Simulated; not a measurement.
Reactions of `BN[SiH2]NC`.

Gas-phase electronic energies from the program, PBE0-D4/def2-TZVP geometries. CCSD(T)/CBS adds triple-zeta CCSD(T) − MP2 to the extrapolated MP2 energy (def2 sets, frozen cores). This one scheme is used for every species. Functionals use def2-TZVPP. For Ga outer-core shells are correlated without core-valence functions, which leaves a few kJ/mol of doubt a bond. Scalar relativity is left out up to krypton. One conformer a species, not always the lowest.

```csv
reaction,CCSD/CBS(def2) (kJ/mol),HF/CBS(def2) (kJ/mol),B2PLYP (kJ/mol),ωB97M-V (kJ/mol)
`BN[SiH2]NC` + `[SiH3][GaH2]` → `CN[SiH2][GaH2]` + `BN[SiH3]`,26,26,26,28
`BN[SiH2]NC` + `CC(N)=O` → `BNC(C)=O` + `CN[SiH2]N`,22,20,25,26
`BN[SiH2]NC` + `N=CO` → `BN=CO` + `CN[SiH2]N`,38,41,31,35
`BN[SiH2]NC` + HCl → `CN[SiH2]Cl` + `BN`,-57,-61,-61,-60
`BN[SiH2]NC` + CH₃OH → `BN[SiH2]CO` + CH₃NH₂,82,90,82,79
`BN[SiH2]NC` + `N=CF` → `BN=CF` + `CN[SiH2]N`,32,34,24,29
`BN[SiH2]NC` + `N#CO` → `BOC#N` + `CN[SiH2]N`,13,1,14,19
`BN[SiH2]NC` + H₂O → `BO` + `CN[SiH2]N`,0,-13,-6,-3
```

Task: Give the CCSD(T)/CBS values in the same order. (Estimate.)

Result: the program gave: 27, 23, 38, -57, 81, 32, 15, 2 kJ/mol.

Largest T1 diagnostic: 0.016, for `BOC#N`.

Wall-clock times of runs on species here: PBE0-D4/def2-TZVP vibrational analysis (18 runs), 0.8 s to 2.5 min each. They ran on 2 to 4 threads of various AMD EPYC and Arm Neoverse processors (where recorded), plus one NVIDIA H100 GPU for one of the runs. Some shared hosts and GPUs; development build.
